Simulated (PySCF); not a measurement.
All values below come from CAM-B3LYP-D3(BJ)/def2-SVP // PBE0-D3(BJ)/def2-SVP in PySCF. Isolated molecules, 0 K electronic values unless said otherwise. One relaxed conformer stands for a flexible species; it need not be the lowest. 

Reference species: 1,12-(ethynyl)2-para-carborane (neutral, multiplicity 1).

```json
{
  "S1 oscillator strength": "0.000",
  "LUMO": "0.14 eV",
  "HOMO": "-9.41 eV"
}
```

After one change: the S1 oscillator strength is nearly the same; the LUMO rises by 0.42 eV; the HOMO goes up by 0.71 eV.

Problem. Name the change that produced these shifts. The new species is one of these.
A. 1,12-(CN)2-para-carborane
B. 1,12-(SH)2-para-carborane
C. 1,12-(NH2)2-para-carborane
D. 1,12-H2-para-carborane

Solution. B, 1,12-(SH)2-para-carborane
